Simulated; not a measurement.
Reactions of `CBNC[SiH3]`.

Computed with an electronic-structure code on PBE0-D4/def2-TZVP structures; ΔE is electronic, products minus reactants. CBS: MP2 limit from def2 TZ/QZ plus the TZ coupled-cluster correction, frozen cores. This one scheme is used for every species. DFT in def2-TZVPP. def2 core potentials past Kr. For I outer-core shells are correlated without core-valence functions, which leaves a few kJ/mol of doubt a bond. One conformer a species, not always the lowest.

```
                                                                       reaction  MP2/CBS(def2) (kcal/mol)  B2PLYP (kcal/mol)  CCSD(T)/CBS(def2) (kcal/mol)
`CBNC[SiH3]` + `F[SiH2][SiH]1C[SiH2]1` → `CB[SiH]1C[SiH2]1` + `F[SiH2]NC[SiH3]`                       9.7               14.9                          12.4
              `CBNC[SiH3]` + `O[SiH2][SiH2]F` → `CB[SiH2]O` + `F[SiH2]NC[SiH3]`                      21.2               22.7                          21.5
                                         `CBNC[SiH3]` + HI → `CBI` + `NC[SiH3]`                      14.7               17.4                          16.2
                  `CBNC[SiH3]` + `O[Si](O)(O)F` → `O[Si](O)(F)O[SiH3]` + `CBNC`                     -29.0              -29.5                         -28.7
```

Largest T1 diagnostic: 0.013, for `F[SiH2][SiH]1C[SiH2]1`.

Wall times of runs on species here (2 to 15 atoms): PBE0-D4/def2-TZVPP single point (12 runs), 0.35 to 4.7 s each on 2 to 4 threads; CCSD(T)/def2-TZVPP single point (12 runs), 0.8 s to 14 min each on 2 to 4 threads, plus one NVIDIA H100 GPU for one of the runs. They ran on various AMD EPYC, Arm Neoverse and Intel Xeon processors (where recorded). Some hosts and some GPUs were shared, and the program was a development build.
